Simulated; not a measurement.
Program: an electronic-structure code.

Input file:

```yaml
crystal:
  lattice:
    - [4.58, 0.0, 0.0]
    - [3.435, 5.949595, 0.0]
    - [0.0, 0.0, 14.58843]
  atoms:
    - { symbol: Be, position: [0.0, 0.0, 0.0685475] }
    - { symbol: Be, position: [0.5, 0.0, 0.0685475] }
    - { symbol: Be, position: [0.0, 0.3333333, 0.0685475] }
    - { symbol: Be, position: [0.5, 0.3333333, 0.0685475] }
    - { symbol: Be, position: [0.0, 0.6666667, 0.0685475] }
    - { symbol: Be, position: [0.5, 0.6666667, 0.0685475] }
    - { symbol: Be, position: [-0.17175686, 0.22825566, 0.1941058] }
    - { symbol: Be, position: [0.33455062, 0.22147943, 0.19573323] }
    - { symbol: Be, position: [-0.16341219, 0.55483726, 0.19230781] }
    - { symbol: Be, position: [0.33122508, 0.55520372, 0.19116889] }
    - { symbol: Be, position: [-0.16763445, 0.88699305, 0.1930789] }
    - { symbol: Be, position: [0.33485804, 0.89212308, 0.19282899] }
    - { symbol: Be, position: [-0.00716273, 0.00430408, 0.31355972] }
    - { symbol: Be, position: [0.49898617, -0.00289659, 0.32243601] }
    - { symbol: Be, position: [-0.00049396, 0.33138244, 0.32009141] }
    - { symbol: Be, position: [0.49429406, 0.33616175, 0.32183125] }
    - { symbol: Be, position: [-0.00274527, 0.66299235, 0.31359267] }
    - { symbol: Be, position: [0.50319177, 0.66222904, 0.3128323] }
    - { symbol: Al, position: [0.17166133, 0.78040144, 0.45517468] }
basis:
  ecutwfc: 420.0
kpoints:
  mp_grid: { grid: [4, 3, 1] }
hamiltonian:
  xc: pbesol
scf:
  occupations: { method: gaussian, width: 0.15 }
  lower_state_search: "off"
  max_iter: 89
neb:
  images: 3
  f_tol: 0.05
  initial_path: idpp
  max_iterations: 8
  constraints: [{ sites: [0, 1, 2, 3, 4, 5] }]
  final_atoms:
    - { symbol: Be, position_ang: [0.0, 0.0, 0.0685475] }
    - { symbol: Be, position_ang: [0.5, 0.0, 0.0685475] }
    - { symbol: Be, position_ang: [0.0, 0.3333333, 0.0685475] }
    - { symbol: Be, position_ang: [0.5, 0.3333333, 0.0685475] }
    - { symbol: Be, position_ang: [0.0, 0.6666667, 0.0685475] }
    - { symbol: Be, position_ang: [0.5, 0.6666667, 0.0685475] }
    - { symbol: Be, position_ang: [-0.16763443, 0.22032636, 0.1930789] }
    - { symbol: Be, position_ang: [0.33485806, 0.22545639, 0.19282899] }
    - { symbol: Be, position_ang: [-0.17175684, 0.56158897, 0.1941058] }
    - { symbol: Be, position_ang: [0.33455064, 0.55481274, 0.19573323] }
    - { symbol: Be, position_ang: [-0.16341217, 0.88817057, 0.19230781] }
    - { symbol: Be, position_ang: [0.3312251, 0.88853703, 0.19116889] }
    - { symbol: Be, position_ang: [-0.00274525, -0.00367434, 0.31359267] }
    - { symbol: Be, position_ang: [0.50319179, -0.00443765, 0.3128323] }
    - { symbol: Be, position_ang: [-0.00716271, 0.33763739, 0.31355972] }
    - { symbol: Be, position_ang: [0.49898619, 0.33043672, 0.32243601] }
    - { symbol: Be, position_ang: [-0.00049394, 0.66471575, 0.32009141] }
    - { symbol: Be, position_ang: [0.49429408, 0.66949506, 0.32183125] }
    - { symbol: Al, position_ang: [0.17166135, 1.11373475, 0.45517468] }
  order_check: true
```

Command:

```bash
$ dft run input.yaml --threads 1 --pin off --max-ram 3072MiB --backend cpu --events-out ev --progress --plain --runs-dir out
```

Does this input run?

The program refused the input.

```
Error: 19 input errors — fix all and re-run
  1. invalid value for `neb.final_atoms`: atom 0 takes position alone, and under basis.gaussian position_ang alone
  2. invalid value for `neb.final_atoms`: atom 1 takes position alone, and under basis.gaussian position_ang alone
  3. invalid value for `neb.final_atoms`: atom 2 takes position alone, and under basis.gaussian position_ang alone
  4. invalid value for `neb.final_atoms`: atom 3 takes position alone, and under basis.gaussian position_ang alone
  5. invalid value for `neb.final_atoms`: atom 4 takes position alone, and under basis.gaussian position_ang alone
  6. invalid value for `neb.final_atoms`: atom 5 takes position alone, and under basis.gaussian position_ang alone
  7. invalid value for `neb.final_atoms`: atom 6 takes position alone, and under basis.gaussian position_ang alone
[...]
 17. invalid value for `neb.final_atoms`: atom 16 takes position alone, and under basis.gaussian position_ang alone
 18. invalid value for `neb.final_atoms`: atom 17 takes position alone, and under basis.gaussian position_ang alone
 19. invalid value for `neb.final_atoms`: atom 18 takes position alone, and under basis.gaussian position_ang alone
```

Time and hardware: the PBEsol path search behind this (19 atoms in its input) lasted 0.02 s of wall time on one thread of Arm Neoverse V2. The host was shared, and the program was a development build.
